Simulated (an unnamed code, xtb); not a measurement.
## C4H12GeO: 9 structures ranked

9 gas-phase structures of C4H12GeO, from a drawn sample of its isomers (lower ones may exist). Each was relaxed with GFN2-xTB; where two conformers were screened, the lower at r2SCAN-D4/def2-SVP is listed:

A. `[CH3][GeH2][O]C(C)C`, a singlet
B. `CC[O][GeH2][CH2]C`, a singlet
C. `CC(C)(C)[O][GeH3]`, a singlet
D. `CC[C@H](C)[O][GeH3]`, a singlet
E. `CC[CH2][GeH2][O]C`, a singlet
F. `C[CH2][Ge@H]([CH3])[O]C`, a singlet
G. `CCCC[O][GeH3]`, a singlet
H. `CCC[O][GeH2][CH3]`, a singlet
I. `C[O][GeH2][CH](C)C`, a singlet

Which do you expect lowest at r2SCAN-D4/def2-SVP, and how would the others follow?

Calculated order at r2SCAN-D4/def2-SVP: A (0.0), F (8.3), H (17.3), B (22.6), C (23.8), D (33.6), E (44.1), I (45.7), G (48.1) kJ/mol. Less than 1 kcal/mol parts B and C; E and I; I and G, so the order within those pairs means little.

Energies above the lowest of each column, in kJ/mol; the last columns are at PBE0-D3(BJ)/def2-SVP geometries and were run for some of them only (a dash: not run or not comparable):

```json
{"structure": "A", "GFN2-xTB": "32.1", "HF/STO-3G": "3.0", "r2SCAN-D4/def2-SVP": "0.0", "PBE0-D3(BJ)/def2-SVP": "0.0", "CCSD(T)/def2-SVP + ΔMP2/def2-TZVPP": "1.5"}
{"structure": "F", "GFN2-xTB": "83.2", "HF/STO-3G": "0.0", "r2SCAN-D4/def2-SVP": "8.3", "PBE0-D3(BJ)/def2-SVP": "4.9", "CCSD(T)/def2-SVP + ΔMP2/def2-TZVPP": "0.0"}
{"structure": "H", "GFN2-xTB": "51.2", "HF/STO-3G": "8.3", "r2SCAN-D4/def2-SVP": "17.3", "PBE0-D3(BJ)/def2-SVP": "12.5", "CCSD(T)/def2-SVP + ΔMP2/def2-TZVPP": "17.1"}
{"structure": "B", "GFN2-xTB": "61.1", "HF/STO-3G": "20.7", "r2SCAN-D4/def2-SVP": "22.6", "PBE0-D3(BJ)/def2-SVP": "20.4", "CCSD(T)/def2-SVP + ΔMP2/def2-TZVPP": "25.2"}
{"structure": "C", "GFN2-xTB": "0.0", "HF/STO-3G": "30.6", "r2SCAN-D4/def2-SVP": "23.8", "PBE0-D3(BJ)/def2-SVP": "22.0", "CCSD(T)/def2-SVP + ΔMP2/def2-TZVPP": "27.7"}
{"structure": "D", "GFN2-xTB": "20.4", "HF/STO-3G": "30.1", "r2SCAN-D4/def2-SVP": "33.6", "PBE0-D3(BJ)/def2-SVP": "28.0", "CCSD(T)/def2-SVP + ΔMP2/def2-TZVPP": "–"}
{"structure": "E", "GFN2-xTB": "68.9", "HF/STO-3G": "27.4", "r2SCAN-D4/def2-SVP": "44.1", "PBE0-D3(BJ)/def2-SVP": "–", "CCSD(T)/def2-SVP + ΔMP2/def2-TZVPP": "–"}
{"structure": "I", "GFN2-xTB": "71.9", "HF/STO-3G": "40.5", "r2SCAN-D4/def2-SVP": "45.7", "PBE0-D3(BJ)/def2-SVP": "–", "CCSD(T)/def2-SVP + ΔMP2/def2-TZVPP": "–"}
{"structure": "G", "GFN2-xTB": "37.4", "HF/STO-3G": "32.8", "r2SCAN-D4/def2-SVP": "48.1", "PBE0-D3(BJ)/def2-SVP": "–", "CCSD(T)/def2-SVP + ΔMP2/def2-TZVPP": "–"}
```

CCSD(T)/def2-SVP + ΔMP2/def2-TZVPP puts F lowest of those it was run on, with A within 1 kcal/mol; GFN2-xTB picks C. CCSD(T)/def2-SVP + ΔMP2/def2-TZVPP orders those it was run on as F (0.0), A (1.5), H (17.1), B (25.2), C (27.7) kJ/mol. Less than 1 kcal/mol parts F and A; B and C, so the order within those pairs means little. Flexible structures stand in one conformer each, not always the lowest. C keeps a small imaginary mode. Frequencies (GFN2-xTB) were run for A, B, C, F, H alone. The ΔMP2 step shifts differences by up to 27.1 kJ/mol, which makes them less sure. ΔMP2 is the change of the MP2 energy from the smaller to the larger basis.

Over these structures GFN2-xTB departs from r2SCAN-D4/def2-SVP by 24.1 kJ/mol on average once a common shift is removed. The r2SCAN-D4/def2-SVP energy: about 1.1 s on a shared host (unnamed code).

Hardware for the timed runs behind this: 4 threads of Intel Xeon 6975P-C (Granite Rapids). The machines were shared, and the unnamed code was a development build.
